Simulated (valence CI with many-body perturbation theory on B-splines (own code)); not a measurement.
The numbers below are computed, except where a source is named.
# Hyperfine factors and g values of Mc LXXV

Method: valence CI with perturbative core correlation (CI+MBPT): five valence electrons over a frozen Dirac-Fock core [Kr], radial functions for each j: 7 s, 7 p, 8 d, 6 f, 4 g, 1 h, with the one-electron correlation potential Σ1, the two-electron term Σ2, the three-electron term Σ3, Breit, model QED; selected CI, second order for the rest (own B-spline code, finite nucleus).

The last digits are not significant, and no measured levels were compared; by estimate large intervals hold to a few tenths of a per cent, small ones and those within an open d or f shell to about a per cent. The list stops below the first excitations out of the core. Only levels of the ground parity were solved; by the run's estimate the other parity begins above the list, which can be wrong where configurations are misplaced. The start configuration was taken from a lighter ion of the sequence.

A/g_I is the dipole constant over the nuclear g factor μ/I (μ in nuclear magnetons, uniformly magnetised nucleus), B/Q the quadrupole constant per barn. Both hold the static response of the core; the bare values leave it out. Large factors of s and p1/2 electrons are usually good to 5 to 10 %; those of open d and f shells near neutrality can be off by tens of per cent, and small factors of p3/2, d and f electrons come from cancelling terms and can be off by a factor of two or in sign, in half-filled shells by more. B is blank for J = 1/2, where it vanishes, and for nearly pure S terms. Energies count from the lowest level.

Levels are named by their leading jj configuration (3d3/2^4 stands for four electrons in 3d with j = 3/2), which in mixed levels can hold well under half, so a name can repeat and another be missing. Letters in brackets count levels of one name in rising energy.

| Level | E (eV) | g | A/g_I (MHz) | A/g_I bare | B/Q (MHz/b) | B/Q bare |
| --- | --- | --- | --- | --- | --- | --- |
| (4d3/2^4 4d5/2) J=5/2 | 0.00 | 1.206 | 53500 | 58200 | 130000 | 123000 |
| (4d3/2^3 4d5/2^2) J=5/2 [a] | 169.19 | 1.303 | 25000 | 30500 | 35000 | 32500 |
| (4d3/2^3 4d5/2^2) J=7/2 [a] | 177.05 | 1.167 | 60200 | 64100 | 156000 | 150000 |
| (4d3/2^3 4d5/2^2) J=11/2 | 178.43 | 1.082 | 85500 | 88800 | -37900 | -39000 |
| (4d3/2^3 4d5/2^2) J=3/2 [a] | 178.59 | 1.091 | 86700 | 90500 | 118000 | 114000 |
| (4d3/2^3 4d5/2^2) J=9/2 | 182.50 | 1.121 | 74200 | 77800 | 149000 | 143000 |
| (4d3/2^3 4d5/2^2) J=5/2 [b] | 185.56 | 1.112 | 77000 | 80600 | -16400 | -15400 |
| (4d3/2^3 4d5/2^2) J=7/2 [b] | 188.25 | 1.046 | 96100 | 99100 | -178000 | -171000 |
| (4d3/2^3 4d5/2^2) J=1/2 | 189.65 | 1.658 | -63400 | -53600 |  |  |
| (4d3/2^3 4d5/2^2) J=3/2 [b] | 202.73 | 0.813 | 158000 | 159000 | -174000 | -167000 |

Time and hardware: the calculation behind this took 1.9 min of wall time on one thread of Arm Neoverse V2. The host was shared, so the time is rough.
